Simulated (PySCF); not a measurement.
C₃H₆O. Atoms are numbered in the order given.

```xyz
10

C     -0.0741     1.8798     0.0000
C      0.3499     0.6127     0.0000
O     -0.4944    -0.4457     0.0000
C      0.1036    -1.7226     0.0000
H     -1.1402     2.1175     0.0000
H      0.6508     2.6940     0.0000
H      1.4204     0.3636     0.0000
H     -0.7086    -2.4622     0.0000
H      0.7282    -1.8832    -0.8984
H      0.7282    -1.8832     0.8984
```

Geometry optimised at B3LYP-D3(BJ)/def2-SVP. One conformer was computed; it need not be the lowest.

Computed with PySCF with PBE/def2-TZVP.

ESP charges are fitted to the potential on shells at 1.4 to 2.0 van der Waals radii. Atomic charges (e):

```tsv
atom	ESP fit	IAO	meta-Löwdin
C1	-0.76	-0.40	-0.35
C2	0.23	0.05	0.07
O3	-0.17	-0.30	-0.29
C4	-0.24	-0.22	-0.14
H5	0.26	0.16	0.13
H6	0.25	0.16	0.13
H7	0.08	0.13	0.10
H8	0.14	0.17	0.14
H9	0.10	0.13	0.11
H10	0.10	0.13	0.11
```

Computed Mayer and Wiberg (Löwdin basis) orders of the bonds:
```tsv
bond	Mayer	Wiberg
C1–C2	1.89	2.19
C2–O3	1.13	1.62
O3–C4	0.97	1.48
C1–H5	0.95	0.89
C1–H6	0.95	0.89
C2–H7	0.94	0.84
C4–H8	0.97	0.93
C4–H9	0.96	0.93
C4–H10	0.96	0.93
```
